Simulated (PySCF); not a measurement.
Values are calculated unless marked as measured or tabulated.
# SiGeH3OF2

SiGeH3OF2 is a small molecule (built as: Ge site whose three back bonds go to OSiH3, F, F), neutral, doublet. The structure, one conformer, was relaxed in the gas phase by PBE0-D3(BJ)/def2-SVP. No frequency run checks that it is a minimum.

SMILES: [F][Ge]([F])[O][SiH3]

```
atom   x (Å)   y (Å)   z (Å)
 Ge1   0.744   1.386   0.950
  O2   0.039  -0.171   0.568
 Si3  -0.878  -0.879  -0.644
  F4   1.880   1.776  -0.304
  F5   1.699   1.140   2.373
  H6  -2.304  -0.459  -0.511
  H7  -0.764  -2.352  -0.472
  H8  -0.370  -0.470  -1.986
```

EPR values by unrestricted B3LYP, IGLO-III on F O Si, def2-TZVP-core on Ge, pcH-1 on H (-core: s and p functions uncontracted, three tight s functions added).

Q: Predict g and the largest hyperfine couplings. Where does the spin sit?

A: g = 1.9939, 1.9973, 2.0025. The spin sits on Ge1 (74 %, bonded to 2 F + 1 O) by Mulliken populations.
```
atom  isotope  isotropic (MHz)  dipolar, principal values (MHz)
  F5      19F            292.4            -197.1, -195.4, 392.6
  F4      19F            283.5            -194.4, -192.5, 386.9
 Ge1     73Ge           -590.6                -40.3, 20.0, 20.3
  O2      17O            -59.2                -48.9, 24.3, 24.7
  H7       1H             15.9                  -1.4, -0.7, 2.1
 Si3     29Si              4.5                   -2.5, 1.1, 1.4
```

Q: How do the isotropic couplings move with BHandHLYP?

A: F5 292.4 to 326.8 MHz, F4 283.5 to 322.6 MHz, Ge1 -590.6 to -622.5 MHz, O2 -59.2 to -65.1 MHz.

Hyperfine couplings lack scalar relativity, which matters from Cu on.

Of two timed runs behind this (inputs of 8 atoms), the shorter took 1.9 min of wall time and the longer 2.1 min, on one thread of Intel Xeon Platinum 8259CL. The hosts were shared with other jobs, which can slow a run.
